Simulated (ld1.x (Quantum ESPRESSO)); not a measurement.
# Plane-wave convergence, ultrasoft potential for californium (Cf)

```json
{
  "Element": "californium (Cf)",
  "Generator": "ld1.x (Quantum ESPRESSO) 7.5",
  "Type": "ultrasoft",
  "Functional": "PBE",
  "Relativity": "scalar-relativistic",
  "Frozen core": "[Xe] 4f14 5d10 5f9",
  "Valence charge": "11",
  "Reference configuration": "6s2 6p6 6d1 7s2 7p0",
  "Partial waves": "6s (bound): rcut 1.95, rcutus 2.25 bohr; 7s (bound): rcut 1.95, rcutus 2.25 bohr; 6p (bound): rcut 2.80, rcutus 3.55 bohr; 7p (bound, empty): rcut 2.80, rcutus 3.55 bohr; 6d (bound): rcut 3.20, rcutus 3.70 bohr; 6d channel at 3.3 Ry: rcut 3.20, rcutus 3.70 bohr",
  "Local potential": "all-electron potential smoothed inside 3.30 bohr (lloc = -1)",
  "Core correction": "none",
  "Augmentation charge": "PSQ, inside the norm-conserving radii"
}
```

The pseudo-atom Hamiltonian at the reference potential is diagonalised in spherical Bessel functions j_l(qr) that vanish at 20 bohr, with q² up to the cutoff. All-electron valence levels (Ry): 6s -4.4196, 7s -0.3448, 6p -1.9923, 7p -0.0812, 6d -0.1329.

Task: How do the lowest levels (Ry) of each channel move with the cutoff, and are there ghosts?

Result:

```json
{"cutoff (Ry)": "8", "s #1": "-4.4037", "s #2": "-0.2962", "p #1": "-1.9921", "p #2": "-0.0811", "p #3": "0.0486", "d #1": "-0.1328", "f #1": "0.0957", "Σ f·Δε (mRy)": "130.4"}
{"cutoff (Ry)": "10", "s #1": "-4.4164", "s #2": "-0.3132", "p #1": "-1.9922", "p #2": "-0.0811", "p #3": "0.0486", "d #1": "-0.1328", "f #1": "0.0957", "Σ f·Δε (mRy)": "70.3"}
{"cutoff (Ry)": "15", "s #1": "-4.4189", "s #2": "-0.3384", "p #1": "-1.9923", "p #2": "-0.0811", "p #3": "0.0486", "d #1": "-0.1329", "f #1": "0.0957", "Σ f·Δε (mRy)": "14.2"}
{"cutoff (Ry)": "18", "s #1": "-4.4193", "s #2": "-0.3441", "p #1": "-1.9923", "p #2": "-0.0811", "p #3": "0.0486", "d #1": "-0.1329", "f #1": "0.0957", "Σ f·Δε (mRy)": "2.1"}
{"cutoff (Ry)": "25", "s #1": "-4.4195", "s #2": "-0.3447", "p #1": "-1.9923", "p #2": "-0.0811", "p #3": "0.0486", "d #1": "-0.1329", "f #1": "0.0957", "Σ f·Δε (mRy)": "0.4"}
{"cutoff (Ry)": "30", "s #1": "-4.4195", "s #2": "-0.3448", "p #1": "-1.9923", "p #2": "-0.0811", "p #3": "0.0486", "d #1": "-0.1329", "f #1": "0.0957", "Σ f·Δε (mRy)": "0.3"}
{"cutoff (Ry)": "400", "s #1": "-4.4196", "s #2": "-0.3449", "p #1": "-1.9923", "p #2": "-0.0811", "p #3": "0.0486", "d #1": "-0.1329", "f #1": "0.0957", "Σ f·Δε (mRy)": "0.0"}
```

Result: no extra level below or beside the all-electron valence levels (s, p, d, f tested); 10 mRy is reached at 18 Ry and 1 mRy at 21 Ry.

Test run stopped at test 3 of 7 (negative rho), 1 before it not solved.

The run behind this needed 2.3 s (wall time) on one thread (processor not recorded).
